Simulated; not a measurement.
Consider the redistribution: `[CH3][Sn]([Cl])([Cl])[Cl]` + `BC` → `[CH3][Sn]([CH3])([Cl])[Cl]` + `BCl`.

Computed with an electronic-structure code on PBE0-D4/def2-TZVP structures; ΔE is electronic, products minus reactants. CBS: MP2 limit from def2 TZ/QZ plus the TZ coupled-cluster correction, frozen cores. This one scheme is used for every species. DFT in def2-TZVPP. Elements past krypton have def2 core potentials. For Sn outer-core shells are correlated without core-valence functions, which leaves a few kJ/mol of doubt a bond.

CCSD(T)/CBS gives -2.0 kJ/mol.

**Question.** Another level gave -2.2 kJ/mol. Which?
A. PBE0-D4/def2-TZVPP
B. LDA (SPW92)/def2-TZVPP
C. HF/def2-TZVPP
D. BHLYP/def2-TZVPP

**Answer.** B. LDA (SPW92) -2.2, BHLYP 8.0, PBE0-D4 2.7, HF/def2-TZVPP 13.6 kJ/mol.

**Question.** What do rigid-rotor, harmonic-oscillator terms from PBE0-D4/def2-TZVP frequencies (298.15 K, 1 bar) make of the CCSD(T)/CBS value? (Best estimate.)

**Answer.** The program gave: ΔZPE = +0.8 kJ/mol, ΔH = -1.3 kJ/mol, ΔS = 2 J/(mol·K), ΔG = -1.8 kJ/mol.

Largest T1 diagnostic among the species: 0.012.

In def2-TZVPP, CCSD(T) changes the Hartree–Fock value by −21.2 kJ/mol (the triples alone add −2.5 kJ/mol) and MP2 changes it by −22.9 kJ/mol. Leaving LDA and LC-ωPBE aside and taking each functional with its dispersion term where it has one, the values, not all of them listed here, spread over 14.0 kJ/mol, from PBE-QIDH to B97M-V.

CCSD(T)/CBS has its own doubt, a few kJ/mol and more with outer-core shells, so smaller differences from it don't rank the levels.

Wall times of runs on species here (4 to 11 atoms): PBE0-D4/def2-TZVPP single point (4 runs), 0.55 to 4.2 s each on 2 to 4 threads, plus one NVIDIA H100 GPU for one of the runs; PBE0-D4/def2-TZVP vibrational analysis (4 runs), 3.1 s to 2.9 min each on 2 to 4 threads, plus one NVIDIA H100 GPU for one of the runs. They ran on AMD EPYC 7R13 or Intel Xeon Platinum 8488C (where recorded). Some hosts and some GPUs were shared, so the times are rough. The program was a development build.
